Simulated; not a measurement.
Reactions of `CCSC=O`.

Program: an electronic-structure code. Geometries: PBE0-D4/def2-TZVP. ΔE: electronic, gas phase. CBS: MP2 limit from def2 TZ/QZ plus the TZ coupled-cluster correction, frozen cores. Double bonds are as drawn, so ΔE can hold a change between cis and trans. Functionals use def2-TZVPP. Elements past krypton have def2 core potentials. For Te outer-core shells are correlated without core-valence functions, which leaves a few kJ/mol of doubt a bond. Each species was taken in one conformer, which may not be the lowest.

```csv
reaction,CCSD(T)/CBS(def2) (kJ/mol)
`CCSC=O` + `N=C(N)O` → `N/C(O)=N\C=O` + `CCS`,-34
`CCSC=O` + `F[Si](F)(S)Cl` → `CS[Si](F)(F)Cl` + `CSC=O`,?
`CCSC=O` + `CC(=N)BO` → `C/N=C(\C)BO` + `CSC=O`,28
`CCSC=O` + H₂Te → `O=C[TeH]` + `CCS`,27
```

Q: Fill in the missing values. (Estimate.)

A: the program gave: `CCSC=O` + `F[Si](F)(S)Cl` → `CS[Si](F)(F)Cl` + `CSC=O`: +13.5 kJ/mol.

Largest T1 diagnostic: 0.016, for `N/C(O)=N\C=O`.

Wall times of runs on species here: PBE0-D4/def2-TZVP vibrational analysis (10 runs), 1.5 s to 4 min each. They ran on 2 to 4 threads of various Arm Neoverse and Intel Xeon processors (where recorded). Some shared hosts; development build.
